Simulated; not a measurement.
Results of a calculation; reference values are marked as such.
Species: the hafnium ion Hf25+. Configuration: [Kr] 4d10 4f1. Level of theory: scalar-relativistic Kohn-Sham, SCAN, spin-polarised, spherical densities, finite nucleus; open shells are filled with parallel spins first (spin-orbit coupling, left out, can overturn this in heavy ions); meta-GGA in the generalised Kohn-Sham scheme; Fermi nuclear charge, rms radius 5.347 fm (a radial shooting solver on a logarithmic mesh with Libxc functionals).

Normalised radial functions P(r) = r R(r), r in bohr:

r           4d up
0.002911   0.0003
0.004309   0.0010
0.006377   0.0027
0.009437   0.0078
0.01397    0.0218
0.0205     0.0568
0.03035    0.1418
0.04491    0.3196
0.06646    0.6165
0.09836    0.9346
0.1456     0.9128
0.2154     0.1250
0.3163    -1.1188
0.4681    -1.6387
0.6927    -0.9426
1.025     -0.2011
1.517     -0.0110
2.245     -0.0001

4d up: eigenvalue -941.21 eV, 1 radial node at r = 0.224 bohr, <r> = 0.475 bohr, 90 % of the charge inside 0.696 bohr.

Empty levels of this run are not shown, since the potential may be unsettled where no density lies.

Cost: the run behind this took 0.2 s of wall time on one thread (processor not recorded).
